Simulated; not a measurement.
`BN(C)B(C)F` + `[NH2][AlH2]` → `CB(F)[NH][AlH2]` + `BNC`  (ligand exchange at a B–N bond)

Calculated with an electronic-structure code (gas phase, PBE0-D4/def2-TZVP geometries, no zero-point term in ΔE). CBS: MP2 limit from def2 TZ/QZ plus the TZ coupled-cluster correction, frozen cores. This one scheme is used for every species. DFT in def2-TZVPP. B3LYP here is the variant with VWN-RPA as its local correlation; programs differ in this. One conformer a species, not always the lowest. Close contacts that the SMILES don't draw, and that count in the energies: Al···F 2.01 Å in `CB(F)[NH][AlH2]`.

```csv
species,B3LYP-D4 energy (Eh)
`BN(C)B(C)F`,-285.60083
`[NH2][AlH2]`,-299.67576
`CB(F)[NH][AlH2]`,-463.87762
`BNC`,-121.40943
```

(1) Work out ΔE.

Largest T1 diagnostic among the species: 0.012.

Answers

(1) ΔE = (-463.87762) + (-121.40943) − (-285.60083) − (-299.67576) = -0.01046 Eh = -27.5 kJ/mol. CCSD(T)/CBS gives -30.4 kJ/mol.

In def2-TZVPP, CCSD(T) changes the Hartree–Fock value by −7.1 kJ/mol (the triples alone add −1.1 kJ/mol) and MP2 changes it by −6.4 kJ/mol. At CCSD(T), def2-SVP lies −12.6 kJ/mol from the extrapolated value and def2-TZVPP +1.2 kJ/mol. Leaving LDA and LC-ωPBE aside and taking each functional with its dispersion term where it has one, the values, not all of them listed here, spread over 8.6 kJ/mol, from r2SCAN-D4 to BLYP-D4.

Wall times of runs on species here (6 to 14 atoms): BLYP-D4/def2-TZVPP single point (4 runs), 0.75 to 3.1 s each; PBE0-D4/def2-TZVP vibrational analysis (4 runs), 28 s to 4.3 min each. They ran on 2 to 4 threads of Arm Neoverse V1 or Arm Neoverse V2 (where recorded). Some hosts were shared, so the times are rough. The program was a development build.
